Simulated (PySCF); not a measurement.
## Identify the compound

The spectra below were simulated for a compound C₄HF₅.

¹H NMR (500 MHz, computed): δ 8.12 (m, 1H).

¹³C{¹H} NMR (computed): δ 142.1, 139.8, 127.8, 104.2.

Method: PBE0/pcSseg-1 with gauge-including orbitals, geometry from GFN2-xTB, in PySCF 2.14.0 with density-fitted response routines (equivalent nuclei averaged, gas phase, relativity neglected, a single conformation).

Chemical shifts δ = σref − σ; ¹H (31.72 ppm), ¹³C (186.93 ppm) against TMS, all at this level.

Problem. Which candidate is it?
A. FC1=C(F)C(F)(F)[C@@H]1F
B. FC1=C[C@@]1(F)C(F)(F)F
C. C#CC(F)(F)C(F)(F)F
D. FC(F)(F)C1=CC1(F)F
E. F/C=C(/F)C(F)=C(F)F
F. FC1=C(C(F)(F)F)[C@H]1F

Solution. D. 

1. Rings plus π bonds: 2 (1 ring in the answer).
2. 4 carbon signals for 4 carbons: no two carbons are equivalent.
3. Carbon types of the structure: 3 × C, 1 × CH, which accounts for all hydrogens.
4. δC 142.1: fully substituted alkene carbon; the olefinic region.
5. δC 139.8: alkene CH; the olefinic region.
6. δC 127.8: CF3 carbon; 3 electronegative neighbours deshield it.
7. δC 104.2: three-membered-ring carbon; 2 electronegative neighbours deshield it.
8. δH 8.12: hydrogen on an alkene CH.

The others: FC1=C(C(F)(F)F)[C@H]1F has carbons computed at 160.2, 126.9, 97.9, 75.3; C#CC(F)(F)C(F)(F)F has carbons computed at 128.4, 111.7, 89.6, 76.3; FC1=C(F)C(F)(F)[C@@H]1F has carbons computed at 150.0, 143.2, 121.9, 95.7; F/C=C(/F)C(F)=C(F)F has carbons computed at 167.8, 152.1, 151.3, 129.4; FC1=C[C@@]1(F)C(F)(F)F has carbons computed at 155.4, 130.1, 90.0, 80.2.

Splittings by ¹⁹F in the carbon and heteronuclear signals aren't shown, as no couplings were computed. Shifts are as computed. Against solution values, carbons near 30 ppm lie about +3 ppm off and those near 130 ppm about +5 ppm. Of 1309 compounds with measured shifts, 239 miss one by over three times the rms of a fit or turn the order of signals round; such compounds aren't used in these exercises.

Timing: 6 timed runs behind this (PBE0/pcSseg-1 NMR shielding; inputs of 10 atoms) needed 14 to 19 s of wall time each (median 16 s), on one thread of Arm Neoverse V1 or Arm Neoverse V2 (where recorded). Some hosts were shared with other jobs, which can slow a run.
